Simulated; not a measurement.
Reaction (hydrogenolysis of a C–N bond): `N/C(F)=[CH]/[GeH3]` + H₂ → `F/C=[CH]/[GeH3]` + NH₃

Isolated molecules relaxed with PBE0-D4/def2-TZVP; ΔE leaves out vibrations. CCSD(T)/CBS is the MP2 limit (def2-TZVPP, def2-QZVPP) plus CCSD(T) − MP2 in def2-TZVPP, frozen cores. This one scheme is used for every species. Double bonds are as drawn, so ΔE can hold a change between cis and trans. DFT in def2-TZVPP. B3LYP here is the variant with VWN-RPA as its local correlation; programs differ in this. For Ge outer-core shells are correlated without core-valence functions, which leaves a few kJ/mol of doubt a bond. Scalar relativity is left out up to krypton. Each species was taken in one conformer, which may not be the lowest.

| level | ΔE (kJ/mol) | difference from CCSD(T)/CBS |
| --- | --- | --- |
| PBE-D4 | -33.4 | 16.1 |
| r2SCAN-D4 | -31.7 | 17.8 |
| B3LYP-D4 | -39.5 | 10.0 |
| ωB97X-V | -39.2 | 10.3 |
| B2PLYP | -45.6 | 3.9 |
| r2SCAN | -33.0 | 16.5 |
| B3LYP | -47.0 | 2.5 |
| HF/def2-TZVPP | -56.9 | -7.4 |
| MP2/def2-TZVPP | -41.2 | 8.3 |
| CCSD/def2-TZVPP | -51.4 | -1.9 |
| CCSD(T)/def2-TZVPP | -47.7 | 1.8 |
| HF/def2-QZVPP | -58.0 | -8.5 |
| SCS-MP2/def2-QZVPP | -48.2 | 1.3 |
| HF/CBS(def2) | -58.2 | -8.7 |
| MP2/CBS(def2) | -43.0 | 6.5 |
| CCSD/CBS(def2) | -53.2 | -3.7 |
| CCSD(T)/CBS | -49.5 | 0 |

Largest T1 diagnostic among the species: 0.012.

In def2-TZVPP, CCSD(T) changes the Hartree–Fock value by +9.3 kJ/mol (the triples alone add +3.7 kJ/mol) and MP2 changes it by +15.7 kJ/mol. The D4 term adds +7.5 kJ/mol with B3LYP and +4.1 kJ/mol with PBE0; it sums over pairs of atoms, weighted by their polarisabilities, and B3LYP, whose exchange is more repulsive, gets the larger term.

CCSD(T)/CBS has its own doubt, a few kJ/mol and more with outer-core shells, so smaller differences from it don't rank the levels.

Wall times of runs on species here (2 to 11 atoms): PBE0-D4/def2-TZVPP single point (4 runs), 0.05 to 3.7 s each; r2SCAN-D4/def2-TZVPP single point (4 runs), 0.2 to 6.5 s each; PBE0-D4/def2-TZVP vibrational analysis (3 runs), 0.15 s to 3.4 min each; CCSD(T)/def2-TZVPP single point (4 runs), 0.1 s to 5.7 min each. They ran on 2 to 4 threads of various AMD EPYC and Arm Neoverse processors (where recorded). Some hosts were shared with other jobs. The program was a development build.
